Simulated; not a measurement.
Be3+, configuration 1s1.

Method: scalar-relativistic Kohn-Sham, r2SCAN, spin-polarised, spherical densities, finite nucleus; open shells are filled with parallel spins first; meta-GGA in the generalised Kohn-Sham scheme; Fermi nuclear charge, rms radius 2.519 fm; computed with a radial shooting solver on a logarithmic mesh with Libxc functionals.

Energy parts (eV):
total: -217.743
kinetic: 217.837
electron-nucleus: -435.571
Hartree: 33.971
exchange-correlation: -33.980

Orbitals (lengths in bohr, moments of r in powers of bohr; <r^-3> diverges for s and p1/2; r(max) is where P^2 peaks):
| orbital | occ. | eigenvalue (eV) | <r> | r(max) | <r^-3> |
|---|---|---|---|---|---|
| 1s up | 1 | -195.2660 | 0.3759 | 0.2491 | - |

The highest occupied level is 1s up at -195.27 eV. The electron density at the nucleus is 20.64 e/bohr^3 (large components only). Spin moment in Bohr magnetons: 1. Summed over all electrons, <r^2> = 0.1889 bohr^2, which gives a Langevin (diamagnetic) susceptibility term of -0.15 x 10^-6 cm^3/mol. The density falls to 0.001 e/bohr^3 at r = 1.25 bohr.

The run behind this took 0.02 s on one thread (processor not recorded).
